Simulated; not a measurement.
Total energies of Ti(C5H4Me)Br3 (C6H7Br3Ti) from the program at PBE0-D4/def2-TZVP, gas phase (1 Eh = 27.2114 eV = 2625.5 kJ/mol). The reference geometry is relaxed at r2SCAN-D4/def2-SVP.

Cartesian coordinates in Å:
```
Ti -1.062 1.014 0.086
C 0.404 -0.833 0.029
C -0.102 -2.206 0.327
C 0.451 -0.204 -1.250
C 0.966 1.106 -1.092
C 1.260 1.297 0.287
C 0.923 0.104 0.972
H -0.486 -2.274 1.355
H 0.711 -2.944 0.220
H -0.909 -2.491 -0.365
H 0.102 -0.646 -2.183
H 1.073 1.855 -1.877
H 1.630 2.217 0.740
H 0.997 -0.060 2.047
Br -1.951 0.593 2.255
Br -2.720 0.108 -1.364
Br -1.287 3.363 -0.188
```

```
                 state   geometry  energy (Eh)
      charge 0 singlet  reference  -8803.75306
      charge 1 doublet  reference  -8803.42228
free Ti atom (triplet)          –   -849.14317
 free C atom (triplet)          –    -37.80537
 free H atom (doublet)          –     -0.50104
free Br atom (doublet)          –  -2573.81189
```

Single mean-field runs in def2-TZVP are fitted with def2-universal-jkfit.

Q: Work out the vertical ionisation energy to the doublet.

A: E(charge 1 doublet) − E(charge 0 singlet) = -8803.42228 − (-8803.75306) = 0.33078 Eh = 9.00 eV. For comparison, −ε of the highest occupied level is 7.46 eV at this level, 1.54 eV less.

Q: What is the binding energy per atom against free atoms?

A: Atoms: 1 × (-849.14317) + 6 × (-37.80537) + 7 × (-0.50104) + 3 × (-2573.81189) = -8800.91834 Eh. Binding: -8800.91834 − (-8803.75306) = 2.83472 Eh = 77.14 eV, or 4.54 eV for each of 17 atoms (no zero-point energy, no counterpoise term).

Timing: of two timed runs behind this (PBE0-D4/def2-TZVP single point; inputs of 17 atoms), the shorter needed 5.5 s of wall time and the longer 15 s, on one NVIDIA H100 GPU, with 2 threads of AMD EPYC 7R13. Launch command: `dft run in.yaml --threads 2 --pin off --events-out ev --progress --plain --max-ram 32768MiB --backend cuda --devices 0, --max-vram 18GiB`. The hosts and some GPUs were shared with other jobs. The program was a development build.
